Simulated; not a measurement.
A set of 12 reactions (ligand exchange), with CCSD(T)/CBS values in kJ/mol:

```
                                                                       reaction      ΔE
       `NC(F)[SiH3]` + `[OH][In]([SH])[Br]` → `[SiH3][O][In]([SH])[Br]` + `NCF`  -129.5
    `F[SiH]([SiH3])[CH2][AlH2]` + `OC=S` → `F[SiH]([SiH3])OC=S` + `[CH3][AlH2]`   -66.0
                                               `C#CBCO` + NH₃ → `C#CBN` + CH₃OH  -130.9
                         `C[SiH](O)[SiH](O)O` + PH₃ → `C[SiH](O)P` + `O[SiH2]O`   -41.1
          `[SiH3][SnH2][CH2]Cl` + `CS[Si]O` → `CS[Si]O[SiH3]` + `Cl[CH2][SnH3]`   -57.7
                      `[NH2][In]([NH2])[Br]` + H–F → `[NH2][In]([F])[Br]` + NH₃   -42.5
                     `C[O][SnH]([SH])[Cl]` + H–F → `[F][SnH]([SH])[Cl]` + CH₃OH   -22.0
                    `C[S][Al]([F])[SiH3]` + HCl → `[F][Al]([SiH3])[Cl]` + CH₃SH   -55.9
`CN([SiH2]F)[SiH](O)O` + `N[Si](F)(F)F` → `O[SiH](O)N[Si](F)(F)F` + `CN[SiH2]F`    -9.7
                      `O[SiH](F)[NH][GeH3]` + H₂S → `[SH][GeH3]` + `N[SiH](O)F`   -33.4
                   `OB/[C]([AlH2])=C\Cl` + `BCS` → `BCSBO` + `[AlH2]/[CH]=C/Cl`   -82.7
                        `[CH3][GaH][CH3]` + `CCNC` → `CC[N](C)[GaH][CH3]` + CH₄   -74.2
```

Program: an electronic-structure code. Geometries: PBE0-D4/def2-TZVP. ΔE: electronic, gas phase. CCSD(T)/CBS is the MP2 limit (def2-TZVPP, def2-QZVPP) plus CCSD(T) − MP2 in def2-TZVPP, frozen cores. This one scheme is used for every species. Double bonds are as drawn, so ΔE can hold a change between cis and trans. DFT in def2-TZVPP. B3LYP here is the variant with VWN-RPA as its local correlation; programs differ in this. Elements past krypton have def2 core potentials. For Br, Ga, Ge, In, Sn outer-core shells are correlated without core-valence functions, which leaves a few kJ/mol of doubt a bond. Scalar relativity is left out up to krypton. One conformer a species, not always the lowest. Close contacts that the SMILES don't draw, and that count in the energies: S···B 2.14 Å in `BCSBO`.

Task: Give the mean, mean absolute and largest difference (level minus CCSD(T)/CBS, kJ/mol) for: PBE-D4, PBE0-D4, B3LYP-D4, ωB97M-V, B2PLYP, PBE, r2SCAN, PBE0, B3LYP, HF/def2-TZVPP, SCS-MP2/def2-TZVPP, CCSD/def2-TZVPP, HF/def2-QZVPP, CCSD/CBS(def2). (Estimate.)

Result: the program gave:
```
             level   mean  mean absolute  largest
            PBE-D4    3.4           10.2     23.2
           PBE0-D4    2.1            7.0     14.8
          B3LYP-D4   -2.1            5.1    -11.6
           ωB97M-V   -0.7            4.2    -10.5
            B2PLYP   -4.1            5.6    -11.3
               PBE    1.9           11.2     23.4
            r2SCAN   -2.2            5.9    -13.8
              PBE0    0.8            8.1     15.0
             B3LYP   -4.4            9.3    -20.0
     HF/def2-TZVPP   -9.7           19.3     36.9
SCS-MP2/def2-TZVPP   -3.4            4.6    -13.1
   CCSD/def2-TZVPP   -1.4            4.3     -9.0
     HF/def2-QZVPP  -10.5           20.3     37.5
    CCSD/CBS(def2)   -0.8            2.9      7.9
```

The largest T1 diagnostic in the set is 0.018, for `OC=S` (customary mark 0.02).

CCSD(T)/CBS is a level of theory with its own doubt, and the functionals carry their triple-zeta basis error, so these figures describe this set and don't rank the functionals.

Wall-clock times of runs on species here (2 to 18 atoms): PBE-D4/def2-TZVPP single point (45 runs), 0.2 to 9.5 s each on 2 to 4 threads, plus one NVIDIA H100 GPU for 4 of the runs; B3LYP-D4/def2-TZVPP single point (45 runs), 0.25 to 17 s each on 2 to 4 threads, plus one NVIDIA H100 GPU for 4 of the runs; wB97M-V/def2-TZVPP single point (45 runs), 0.55 to 26 s each on 2 to 4 threads, plus one NVIDIA H100 GPU for 4 of the runs; CCSD(T)/def2-QZVPP single point (14 runs), 0.75 s to 6.2 min each on 2 to 4 threads, plus one NVIDIA H100 GPU for 4 of the runs; CCSD(T)/def2-TZVPP single point (45 runs), 0.25 s to 6.4 min each on 2 to 4 threads, plus one NVIDIA H100 GPU for 12 of the runs; PBE0-D4/def2-TZVP vibrational analysis (33 runs), 1.2 s to 4.2 min each on 2 to 4 threads, plus one NVIDIA H100 GPU for 2 of the runs. They ran on various AMD EPYC, Arm Neoverse and Intel Xeon processors (where recorded). Some hosts and some GPUs were shared, and the program was a development build.
